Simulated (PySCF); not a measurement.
Computed properties of Se(Et)(GeH3) (C2H8GeSe), SMILES CC[Se][GeH3]

Se(Et)(GeH3) (C₂H₈GeSe), SMILES CC[Se][GeH3]. Coordinates come from a PBE0-D3(BJ)/def2-SVP optimisation. This is a generated structure with no PubChem entry under its InChIKey; it may be hypothetical. One conformer was computed; it need not be the lowest. All values are computed for the isolated molecule unless a solvent is named; none is compared with measurement here.

**Structure.** All 30 harmonic modes at PBE0-D3(BJ)/def2-SVP (PySCF) are real, so it is a minimum. With heavy atoms numbered as in [Se:1]([CH2:2][CH3:3])[GeH3:9], the shortest bond between them is C2–C3 at 1.514 Å and the longest Se1–Ge9 at 2.348 Å.

**Vibrations.** The strongest infrared lines (harmonic, unscaled, degenerate partners summed) lie at 820 cm⁻¹ (231 km/mol, H 97 %), 2143 cm⁻¹ (102 km/mol, H 99 %), 2174 cm⁻¹ (101 km/mol, H 99 %). The softest mode is at 50 cm⁻¹ and the zero-point energy is 56.5 kcal/mol.

**Electronic structure.** B3LYP/def2-TZVP (PySCF) places the frontier levels at -6.24 and -0.43 eV, a gap of 5.81 eV, and gives a dipole moment of 1.48 D and a mean polarisability of 84.6 bohr³. PBE/def2-TZVP (PySCF) at the same geometry gives -5.34 and -1.02 eV, so its gap is 1.49 eV narrower. An orbital gap is neither the optical nor the fundamental gap.

**Excitations.** TDDFT-CAM-B3LYP/def2-SVPD (PySCF) has S1 at 4.73 eV (262 nm, f = 0.007, weak); the most intense of the 10 singlets computed lies at 7.38 eV (f = 0.20). T1 (TDA) is at 4.34 eV. TDDFT-PBE/def2-SVPD (PySCF) puts S1 at 4.32 eV. No vertical singlet excitation falls in the visible range (under 3.1 eV).

**NMR.** GIAO shifts at PBE0/pcSseg-1 (PySCF) (non-relativistic, atoms alike by connectivity averaged): ¹³C from 21.9 to 29.0 ppm against TMS; ¹H from 1.6 to 4.9 ppm against TMS.
